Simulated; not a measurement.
Ionisation of neutral francium, [Rn] 7s1, to [Rn] as the strength of local exchange is varied. Method: scalar-relativistic Kohn-Sham, Slater X-alpha exchange (alpha = 2/3 is LDA exchange), no correlation, spin-unpolarised, spherical densities, finite nucleus; Fermi nuclear charge, rms radius 5.6951 fm; computed with a radial shooting solver on a logarithmic mesh with Libxc functionals.

| alpha | E(Fr) (hartree) | exchange (hartree) | IE (eV) | -e of the level emptied (eV) | <r> of it (bohr) |
|---|---|---|---|---|---|
| 0.635 | -24207.3541 | -386.4973 | 3.389 | 1.578 (7s) | 5.781 |
| 0.667 | -24226.9750 | -406.3049 | 3.496 | 1.673 (7s) | 5.693 |
| 0.712 | -24254.5940 | -434.2128 | 3.648 | 1.809 (7s) | 5.575 |
| 0.818 | -24319.7769 | -500.1988 | 4.019 | 2.147 (7s) | 5.320 |
| 0.964 | -24409.8444 | -591.6533 | 4.559 | 2.652 (7s) | 5.015 |

NIST Atomic Spectra Database: 4.073 eV (measured). The Delta-SCF value meets it near alpha = 0.83. Spin polarisation and multiplet splitting are left out, so open shells lie too high by an amount that depends on their filling.

Beside tabulated values, note that spin-unpolarised runs miss the spin-polarisation part of the exchange energy of open shells, and scalar-relativistic runs lack spin-orbit coupling.

Run times: 10 timed runs behind this took 0.17 to 0.21 s of wall time each (median 0.2 s), on one thread (processor not recorded).
